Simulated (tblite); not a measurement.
Parent: `[SiH3:1][CH:2]=[C:3]=[S:4]`, C2H4SSi.

Computed geometry: GFN2-xTB, gas phase. One conformer each, not checked by frequencies here.

```tsv
coordinate of the parent	value
Si1–C2	1.892 Å
C2=C3	1.289 Å
C3=S4	1.560 Å
Si1–C2–C3	122.1°
C2–C3–S4	175.1°
```

Q: How does the shared frame change in `[SiH3:1][C:2](=[C:3]=[S:4])[N:5]([SiH3:6])[SiH3:7]`, C2H9NSSi3? Atoms pair as Si1 = Si1, C2 = C2, C3 = C3, S4 = S4 (parent first).

A: 
```tsv
parent	relative	value in the relative	change
Si1–C2	Si1–C2	1.901 Å	+0.009
C2=C3	C2=C3	1.300 Å	+0.011
C3=S4	C3=S4	1.569 Å	+0.009
Si1–C2–C3	Si1–C2–C3	111.7°	-10.4
C2–C3–S4	C2–C3–S4	171.4°	-3.7
```

Of the parent's bonds, C2–C3 changes most (+0.011 Å). Bonds of the relative outside the shared frame: C2–N5 1.402, N5–Si6 1.750, N5–Si7 1.740 Å.

Q: How does the shared frame change in `[SiH3:1][C:2](=[C:3]=[S:4])[CH2:5][Cl:6]` with Si1–C2–C5–Cl6 -74°, C3H5ClSSi? Atoms pair as Si1 = Si1, C2 = C2, C3 = C3, S4 = S4 (parent first).

A: 
| parent | relative | value in the relative | change |
| --- | --- | --- | --- |
| Si1–C2 | Si1–C2 | 1.907 Å | +0.015 |
| C2=C3 | C2=C3 | 1.295 Å | +0.006 |
| C3=S4 | C3=S4 | 1.558 Å | -0.002 |
| Si1–C2–C3 | Si1–C2–C3 | 117.6° | -4.5 |
| C2–C3–S4 | C2–C3–S4 | 173.3° | -1.8 |

Of the parent's bonds, Si1–C2 changes most (+0.015 Å). Bonds of the relative outside the shared frame: C2–C5 1.486, C5–Cl6 1.806 Å.

Time and hardware: 3 timed runs behind this (GFN2-xTB geometry optimisation; inputs of 8 to 16 atoms) took 0.18 to 1.2 s of wall time each, on one thread of Arm Neoverse N1 or Arm Neoverse V2. The hosts were shared with other jobs, which can slow a run.
